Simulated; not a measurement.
Reactions of C3H7AlSi (`C=C=[C]([AlH2])[SiH3]`).

Isolated molecules relaxed with PBE0-D4/def2-TZVP; ΔE leaves out vibrations. CBS: MP2 limit from def2 TZ/QZ plus the TZ coupled-cluster correction, frozen cores. Double bonds are as drawn, so ΔE can hold a change between cis and trans. Functionals use def2-TZVPP. For Se outer-core shells are correlated without core-valence functions, which leaves a few kJ/mol of doubt a bond. Scalar relativity is left out up to krypton. Each species was taken in one conformer, which may not be the lowest. Close contacts that the SMILES don't draw, and that count in the energies: S···Al 2.50 Å in `[AlH2][CH](S)O[SiH3]`; Al···F 2.08 Å in `C=C(F)[SiH2][O][AlH2]`.

```
                                                                           reaction  CCSD(T)/CBS(def2) (kJ/mol)
`C=C=[C]([AlH2])[SiH3]` + `O[SiH2][AlH2]` → `[AlH2][O][SiH2][AlH2]` + `C=C=C[SiH3]`                        -120
     `C=C=[C]([AlH2])[SiH3]` + `[SiH3]OCS` → `[AlH2][CH](S)O[SiH3]` + `C=C=C[SiH3]`                           ?
                 `C=C=[C]([AlH2])[SiH3]` + `C[SeH]` → `C[Se][AlH2]` + `C=C=C[SiH3]`                           ?
`C=C=[C]([AlH2])[SiH3]` + `C=C(F)[SiH2]O` → `C=C(F)[SiH2][O][AlH2]` + `C=C=C[SiH3]`                        -145
           `C=C=[C]([AlH2])[SiH3]` + `C/C=C/N` → `C/C=C\[NH][AlH2]` + `C=C=C[SiH3]`                         -65
          `C=C=[C]([AlH2])[SiH3]` + `N=C(N)O` → `N/C(O)=[N]\[AlH2]` + `C=C=C[SiH3]`                         -68
```

Q: Fill in the missing values. (Estimate.)

A: the program gave: `C=C=[C]([AlH2])[SiH3]` + `[SiH3]OCS` → `[AlH2][CH](S)O[SiH3]` + `C=C=C[SiH3]`: +27.6 kJ/mol; `C=C=[C]([AlH2])[SiH3]` + `C[SeH]` → `C[Se][AlH2]` + `C=C=C[SiH3]`: -83.6 kJ/mol.

Largest T1 diagnostic: 0.014, for `N/C(O)=[N]\[AlH2]`.

Wall times of runs on species here (6 to 13 atoms): PBE0-D4/def2-TZVPP single point (14 runs), 1.4 to 4.7 s each; PBE0-D4/def2-TZVP vibrational analysis (9 runs), 43 s to 2.8 min each. They ran on 2 to 4 threads of various AMD EPYC, Arm Neoverse and Intel Xeon processors (where recorded). Some hosts were shared, so the times are rough. The program was a development build.
